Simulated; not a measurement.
## Molecular dynamics of Cl$_{2}$H$_{2}$OSn

Input:

```yaml
crystal:
  periodic: [false, false, false]
  atoms:
    - { symbol: Sn, position_ang: [-0.083547, -0.057607, 0.131184] }
    - { symbol: H, position_ang: [0.101748, -0.079195, 1.815849] }
    - { symbol: Cl, position_ang: [1.959724, 0.127386, -0.987461] }
    - { symbol: O, position_ang: [-1.207673, 1.473732, -0.359876] }
    - { symbol: H, position_ang: [-1.353805, 1.544684, -1.311756] }
    - { symbol: Cl, position_ang: [-1.083148, -2.007601, -0.68074] }
basis:
  gaussian: { orbitals: def2-SVP }
hamiltonian:
  xc: pbe0
  dispersion: d4
md:
  timestep: 0.5
  n_steps: 150
  ensemble: nve
  temperature: 1500.0
  initial_velocities: maxwell_boltzmann
  seed: 171382
  masses: [{ species: H, mass: 2.014 }]
```

Launched with:

```bash
$ dft run input.yaml --threads 1 --pin off --max-ram 2048MiB --backend cpu --events-out ev --progress --plain --runs-dir out
```

It starts from a relaxed structure.

Output, in part (step lines, the closing report, with atoms numbered from 0):

```
md step     0: t =     0.00 fs  T =  1500.0 K  F+E_penalty+E_count = -32939.21672751 eV  E_kin = 0.775560 eV  conserved = -32938.44116752 eV  (26 SCF iters)
[... lines left out ...]
Total energy: -32938.65616336 eV, -1210.4732873803 hartree
Atom 0 at    -0.066105    -0.135830     0.189999 Å, force     0.395062     0.470578    -2.514409 eV/Å
Atom 1 at     0.613122    -0.384308     1.702596 Å, force    -0.319259     0.058652     0.458695 eV/Å
Atom 2 at     1.998994     0.444647    -1.040371 Å, force    -0.859110    -0.508641     0.559497 eV/Å
Atom 3 at    -1.059491     1.312856    -0.794823 Å, force     1.027134     0.182877     0.462669 eV/Å
Atom 4 at    -0.344028     1.856739    -1.225527 Å, force    -0.829989    -0.745599     0.567388 eV/Å
Atom 5 at    -1.334123    -1.990710    -0.626951 Å, force     0.586162     0.542133     0.466161 eV/Å
Dipole moment:     0.049362     0.116931     0.646505 e Å
```

The steps, from the saved trajectory:

```csv
time (fs),T (K),potential energy less start (eV),conserved less start (meV/atom)
0,1500,0.000,0.00
2.5,1430,0.036,0.04
5,1343,0.081,0.03
7.5,1201,0.155,0.03
10,1016,0.251,0.06
12.5,864,0.329,0.03
15,698,0.415,0.07
17.5,644,0.443,0.04
20,598,0.467,0.06
22.5,615,0.458,0.05
25,665,0.432,0.04
27.5,723,0.402,0.06
30,833,0.345,0.01
32.5,860,0.331,0.05
35,901,0.310,0.01
37.5,875,0.323,0.05
40,867,0.327,0.05
42.5,880,0.320,0.02
45,849,0.337,0.06
47.5,843,0.340,0.01
50,747,0.389,0.05
52.5,670,0.429,0.03
55,547,0.493,0.03
57.5,402,0.568,0.05
60,294,0.624,0.03
62.5,174,0.686,0.07
65,156,0.695,0.04
67.5,148,0.699,0.06
70,204,0.670,0.05
72.5,308,0.617,0.04
75,417,0.561,0.06
```

All steps were run. The conserved energy stayed within 0.075 meV per atom of its start (net change 0.065 meV per atom), so the integration is sound. A run of 0.075 ps of so small a system gives no equilibrium averages.

The same pairs are bonded in the first frame and the last. Pairs count as bonded within 1.25 times the sum of covalent radii (0.12 Å more for H–H).

Last frame:

```xyz
6
Properties=species:S:1:pos:R:3
Sn -0.066 -0.136 0.190
H 0.613 -0.384 1.703
Cl 1.999 0.445 -1.040
O -1.060 1.313 -0.795
H -0.344 1.857 -1.226
Cl -1.334 -1.991 -0.627
```

Time of the run: 8.4 min on 1 thread of Arm Neoverse V2 (shared host), peak memory 0.19 GiB.
